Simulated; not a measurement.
Reactions of C2H9NSi (`CN(C)[SiH3]`).

Program: an electronic-structure code. Geometries: PBE0-D4/def2-TZVP. ΔE: electronic, gas phase. CCSD(T)/CBS adds triple-zeta CCSD(T) − MP2 to the extrapolated MP2 energy (def2 sets, frozen cores). This one scheme is used for every species. DFT in def2-TZVPP. No spin–orbit coupling; open shells (•) take unrestricted orbitals. def2 core potentials past Kr. For Ga, In outer-core shells are correlated without core-valence functions, which leaves a few kJ/mol of doubt a bond. Scalar relativity is left out up to krypton. One conformer a species, not always the lowest.

| reaction | CCSD(T)/CBS(def2) (eV) |
| --- | --- |
| `CN(C)[SiH3]` + `NC(F)S` → `CSC(N)F` + `CN[SiH3]` | -0.40 |
| `CN(C)[SiH3]` → `CCN[SiH3]` | -0.38 |
| `CN(C)[SiH3]` + `[OH][In]([Cl])[Cl]` → `[SiH3][O][In]([Cl])[Cl]` + dimethylamine | -0.58 |
| `CN(C)[SiH3]` + `O[SiH](O)S` → `O[SiH](O)S[SiH3]` + dimethylamine | ? |
| `CN(C)[SiH3]` → H₂ + `CN(C)[SiH]` | 1.66 |
| `CN(C)[SiH3]` + `C[NH][GaH2]` → `C[N](C)[GaH2]` + `CN[SiH3]` | -0.02 |
| `CN(C)[SiH3]` + `CC(F)S` → `CC(F)S[SiH3]` + dimethylamine | ? |
| `CN(C)[SiH3]` → `C[N]C`• + `[SiH3]`• | 4.14 |

**Question.** Fill in the missing values. (An estimate is asked.)

**Answer.** Computed: `CN(C)[SiH3]` + `O[SiH](O)S` → `O[SiH](O)S[SiH3]` + dimethylamine: -0.22 eV; `CN(C)[SiH3]` + `CC(F)S` → `CC(F)S[SiH3]` + dimethylamine: -0.07 eV.

Largest T1 diagnostic: 0.015, for `C[N](C)[GaH2]`.

Wall times of runs on species here (2 to 13 atoms): PBE0-D4/def2-TZVPP single point (18 runs), 0.05 to 10 s each; PBE0-D4/def2-TZVP vibrational analysis (16 runs), 0.15 s to 5 min each. They ran on 2 to 4 threads of various AMD EPYC, Arm Neoverse and Intel Xeon processors (where recorded). Some hosts were shared, and the program was a development build.
